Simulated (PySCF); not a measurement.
C4H6ClF. Atoms are numbered in the order given.

```xyz
12

F      1.6742    -0.5309     0.0000
C      0.4100    -0.0640     0.0000
Cl    -0.7055    -1.4687     0.0000
C      0.0416     0.9521    -1.0801
C     -0.7502     1.7186     0.0000
C      0.0416     0.9521     1.0801
H      0.9530     1.4908    -1.3809
H     -0.4801     0.5790    -1.9710
H     -0.6649     2.8134     0.0000
H     -1.8133     1.4408     0.0000
H     -0.4801     0.5790     1.9710
H      0.9530     1.4908     1.3809
```

Geometry: PBE0-D3(BJ)/def2-SVP.

These are PySCF with PBE/def2-TZVP values and carry that method's errors.

ESP charges are fitted to the potential on shells at 1.4 to 2.0 van der Waals radii. Atomic charges (e):

| atom | IAO | meta-Löwdin | Löwdin | ESP fit | Mulliken |
|---|---|---|---|---|---|
| F1 | -0.27 | -0.26 | 0.19 | -0.18 | -0.15 |
| C2 | 0.31 | 0.32 | -0.65 | 0.27 | 0.27 |
| Cl3 | -0.10 | -0.12 | 0.33 | -0.14 | -0.15 |
| C4 | -0.29 | -0.24 | (withheld) | -0.25 | -0.21 |
| C5 | -0.27 | -0.21 | -0.24 | -0.10 | -0.21 |
| C6 | -0.29 | -0.24 | (withheld) | -0.25 | -0.21 |
| H7 | 0.16 | 0.13 | (withheld) | 0.14 | 0.10 |
| H8 | 0.16 | 0.13 | (withheld) | 0.10 | 0.12 |
| H9 | 0.15 | 0.12 | (withheld) | 0.07 | 0.11 |
| H10 | 0.15 | 0.12 | (withheld) | 0.09 | 0.12 |
| H11 | 0.16 | 0.13 | (withheld) | 0.10 | 0.12 |
| H12 | 0.16 | 0.13 | (withheld) | 0.14 | 0.10 |

Problem. Fill in the missing entries. (An estimate is asked for; the answer gives what the named calculation found.)

Solution. 
- C4, Löwdin: -0.23
- C6, Löwdin: -0.23
- H7, Löwdin: 0.15
- H8, Löwdin: 0.13
- H9, Löwdin: 0.13
- H10, Löwdin: 0.14
- H11, Löwdin: 0.13
- H12, Löwdin: 0.15

Computed Mayer and Wiberg (Löwdin basis) orders of the bonds:
```
bond    Mayer  Wiberg
------  -----  ------
F1–C2    1.15    1.75
C2–Cl3   1.06    1.56
C2–C4    1.02    1.15
C4–C5    1.04    1.17
C2–C6    1.02    1.15
C5–C6    1.04    1.17
C4–H7    0.92    0.84
C4–H8    0.93    0.87
C5–H9    0.94    0.88
C5–H10   0.94    0.86
C6–H11   0.93    0.87
C6–H12   0.92    0.84
```
